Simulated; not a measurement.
Input:
A basis named .json is the Basis Set Exchange file of that set.

Input:
```yaml
crystal:
  periodic: [false, false, false]
  atoms:
    - {symbol: C, position_ang: [-0.03656811, -0.45071943, -0.08291141]}
    - {symbol: F, position_ang: [-0.12060882, -1.30458171, 0.93195011]}
    - {symbol: Cl, position_ang: [-1.43146427, 0.54752801, -0.25057898]}
    - {symbol: Cl, position_ang: [1.50822239, 0.30221034, -0.21354352]}
basis:
  gaussian:
    orbitals: cc-pV_Q+d_Z.json
    fitting: {mean_field: def2-universal-jkfit, correlation: cc-pVQZ-RIFIT.json}
magnetization: {spin_polarized: true, initial_magnetization: 1}
correlation: {method: mp2, electrons: outside_noble_gas}
```

**Question.** Predict the final energy.

**Answer.** -1057.18615 Eh (RI-MP2/cc-pV(Q+d)Z). The basis has 238 functions.

It need not be the lowest isomer of its formula.
